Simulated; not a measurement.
Reactions of C₃H₇B, SMILES `BC=CC`.

Gas-phase electronic energies from the program, PBE0-D4/def2-TZVP geometries. CCSD(T)/CBS is the MP2 limit (def2-TZVPP, def2-QZVPP) plus CCSD(T) − MP2 in def2-TZVPP, frozen cores. This one scheme is used for every species. Double bonds are as drawn, so ΔE can hold a change between cis and trans. Functionals use def2-TZVPP. def2 core potentials past Kr. For I, Se outer-core shells are correlated without core-valence functions, which leaves a few kJ/mol of doubt a bond. Scalar relativity is left out up to krypton. One conformer a species, not always the lowest.

```
                                                            reaction  MP2/CBS(def2) (kJ/mol)  ωB97X-V (kJ/mol)  CCSD/CBS(def2) (kJ/mol)  r2SCAN-D4 (kJ/mol)  CCSD(T)/CBS(def2) (kJ/mol)
                       `B/C=C/C` + `BCB(O)F` → `BCB(B)F` + `C/C=C/O`                     276               255                      265                 262                         266
              `B/C=C/C` + `Cl[SiH2][SeH]` → `C[Se][SiH2]Cl` + `BC=C`                      15                20                       18                  22                          16
                                      `B/C=C/C` + HI → `BI` + `C=CC`                     -47               -36                      -43                 -37                         -44
              `B/C=C/C` + `CC[O][AlH2]` → `BOCC` + `C/C=[CH]/[AlH2]`                      11                 8                       10                  11                           8
                     `B/C=C/C` + `CN[SiH3]` → `BN(C)[SiH3]` + `C=CC`                    -116              -113                     -115                -111                        -117
                         `B/C=C/C` + `OC(=S)S` → `CSC(O)=S` + `BC=C`                      24                30                       28                  29                          25
                     `B/C=C/C` + `CC(C)CCl` → `C/C=C\BCl` + `CC(C)C`                    -152              -147                     -149                -155                        -149
                                   `B/C=C/C` + H₂S → `C/C=C/S` + BH₃                      78                79                       81                  82                          80
`B/C=C/C` + `C[CH2][Al]([NH2])[OH]` → `C/C=C\BN` + `C[CH2][AlH][OH]`                     -28               -35                      -29                 -34                         -31
```

Largest T1 diagnostic: 0.017, for `OC(=S)S`.

Wall-clock times of runs on species here (2 to 14 atoms): PBE0-D4/def2-TZVPP single point (26 runs), 0.25 to 5.5 s each; r2SCAN-D4/def2-TZVPP single point (26 runs), 0.45 to 9 s each; CCSD(T)/def2-QZVPP single point (4 runs), 2.6 to 15 s each; PBE0-D4/def2-TZVP relaxation (26 runs), 0.6 to 91 s each; CCSD(T)/def2-TZVPP single point (26 runs), 0.3 s to 11 min each; PBE0-D4/def2-TZVP vibrational analysis (24 runs), 2.9 s to 5 min each. They ran on 2 to 4 threads of various AMD EPYC, Arm Neoverse and Intel Xeon processors (where recorded). Some hosts were shared with other jobs. The program was a development build.
